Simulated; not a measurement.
Input (CCSD(T)/def2-SVPD):

Input:
```yaml
crystal:
  periodic: [false, false, false]
  atoms:
    - {symbol: Zn, position_ang: [0.29259555, -0.11009068, -0.18130292]}
    - {symbol: F, position_ang: [-0.68410736, 1.40534720, -0.75680500]}
    - {symbol: F, position_ang: [-0.29121115, -1.03837828, 1.36114807]}
basis:
  gaussian:
    orbitals: def2-SVPD
total_charge: -1
magnetization: {spin_polarized: true, initial_magnetization: 1}
correlation: {method: ccsd_t, electrons: outside_noble_gas}
output: {forces: true}
```

End of the output:

```
cycle   1  -18.91084146 eV  change   -2.6e-3 eV  update   1.3e-3
cycle   2  -18.90990136 eV  change    9.4e-4 eV  update   8.6e-4
cycle   3  -18.90986980 eV  change    3.2e-5 eV  update   4.8e-4
cycle   4  -18.91033716 eV  change   -4.7e-4 eV  update   1.2e-4
cycle   5  -18.91053195 eV  change   -1.9e-4 eV  update   4.9e-5
cycle   6  -18.91050935 eV  change    2.3e-5 eV  update   1.5e-5
cycle   7  -18.91051445 eV  change   -5.1e-6 eV  update   7.6e-6
cycle   8  -18.91050946 eV  change    5.0e-6 eV  update   2.5e-6
perturbative correction -0.48489860 eV, -0.0178196950 hartree
the calculation of the forces begins
Total energy: -53799.56400741 eV, -1977.0975106180 hartree
Atom 0 at     0.292596    -0.110091    -0.181303 Å, force    -0.015334     0.005770     0.009502 eV/Å
Atom 1 at    -0.684107     1.405347    -0.756805 Å, force     0.018721    -0.071637     0.054836 eV/Å
Atom 2 at    -0.291211    -1.038378     1.361148 Å, force    -0.003387     0.065867    -0.064338 eV/Å
Dipole moment:     0.184738    -0.069509    -0.114471 e Å
```
